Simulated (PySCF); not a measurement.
BF$_{2}$, charge +1, singlet, at a GFN2-xTB geometry (a state made from the parent by changing its charge); B3LYP/6-31G* run with PySCF.

The PySCF input:
```python
from pyscf import gto, scf, dft

mol = gto.Mole()
mol.atom = '''
    F    -0.00000000   -0.00000000   -1.21895791
    B     0.00000000    0.00000000    0.00000000
    F     0.00000000    0.00000000    1.21895791
'''
mol.basis = '6-31g*'
mol.charge = 1
mol.verbose = 4
mol.build()

mf = dft.RKS(mol)
mf.xc = 'b3lyp'
mf.kernel()
```

The log (banner, timings and long lists left out):

```
PySCF version 2.14.0

[INPUT] verbose = 4
[INPUT] num. atoms = 3
[INPUT] num. electrons = 22
[INPUT] charge = 1
[INPUT] spin (= nelec alpha-beta = 2S) = 0
[INPUT] symmetry False subgroup None
[INPUT] Mole.unit = angstrom
[INPUT] Symbol           X                Y                Z      unit          X                Y                Z       unit  Magmom
[INPUT]  1 F      0.000000000000   0.000000000000  -1.218957910000 AA    0.000000000000   0.000000000000  -2.303496607272 Bohr   0.0
[INPUT]  2 B      0.000000000000   0.000000000000   0.000000000000 AA    0.000000000000   0.000000000000   0.000000000000 Bohr   0.0
[INPUT]  3 F      0.000000000000   0.000000000000   1.218957910000 AA    0.000000000000   0.000000000000   2.303496607272 Bohr   0.0

nuclear repulsion = 56.6530029121842
number of shells = 18
number of NR pGTOs = 81
number of NR cGTOs = 42
basis = 6-31g*
ecp = {}

******** <class 'pyscf.dft.rks.RKS'> ********
method = RKS
initial guess = minao
damping factor = 0
level_shift factor = 0
DIIS = <class 'pyscf.scf.diis.CDIIS'>
diis_start_cycle = 1
diis_space = 8
diis_damp = 0
SCF conv_tol = 1e-09
SCF conv_tol_grad = None
SCF max_cycles = 50
direct_scf = True
direct_scf_tol = 1e-13
XC library pyscf.dft.libxc version 7.1.2
    S. Lehtola, C. Steigemann, M. J. T. Oliveira, and M. A. L. Marques,  SoftwareX 7, 1–5 (2018)
XC functionals = b3lyp
    P. J. Stephens, F. J. Devlin, C. F. Chabalowski, and M. J. Frisch,  J. Phys. Chem. 98, 11623 (1994)
radial grids:
    Treutler-Ahlrichs [JCP 102, 346 (1995); DOI:10.1063/1.469408] (M4) radial grids

becke partition: Becke, JCP 88, 2547 (1988); DOI:10.1063/1.454033
pruning grids: <function nwchem_prune>
grids dens level: 3
symmetrized grids: False
atomic radii adjust function: <function treutler_atomic_radii_adjust>
small_rho_cutoff = 0
Set gradient conv threshold to 3.16228e-05
Initial guess from minao.
tot grids = 42576
init E= -225.009562067634
  HOMO = -0.558956651603312  LUMO = -0.0505262377235884  gap/eV = 13.83510
cycle= 1 E= -224.170541139457  delta_E= 0.839  |g|= 0.624  |ddm|= 2.04
  HOMO = -0.74726059373316  LUMO = -0.3287277439709  gap/eV = 11.38886
cycle= 2 E= -224.056298680461  delta_E= 0.114  |g|= 1.08  |ddm|= 0.913
  HOMO = -0.828088907233835  LUMO = -0.319714342745484  gap/eV = 13.83358
cycle= 3 E= -224.246375018924  delta_E= -0.19  |g|= 0.0446  |ddm|= 0.522
  HOMO = -0.816015303459788  LUMO = -0.308443450959477  gap/eV = 13.81173
cycle= 4 E= -224.246716251277  delta_E= -0.000341  |g|= 0.00269  |ddm|= 0.0298
  HOMO = -0.816156526819027  LUMO = -0.308729326299436  gap/eV = 13.80780
cycle= 5 E= -224.246717989541  delta_E= -1.74e-06  |g|= 0.000332  |ddm|= 0.00245
  HOMO = -0.816173923854113  LUMO = -0.30871034666644  gap/eV = 13.80879
cycle= 6 E= -224.246718008796  delta_E= -1.93e-08  |g|= 1.08e-05  |ddm|= 0.000241
  HOMO = -0.816174853605688  LUMO = -0.3087119868721  gap/eV = 13.80877
cycle= 7 E= -224.246718008831  delta_E= -3.49e-11  |g|= 1.53e-06  |ddm|= 1.31e-05
  HOMO = -0.816174833538635  LUMO = -0.308711718868481  gap/eV = 13.80877
Extra cycle  E= -224.246718008831  delta_E= -3.41e-13  |g|= 1.71e-06  |ddm|= 2.43e-06
converged SCF energy = -224.246718008831
```
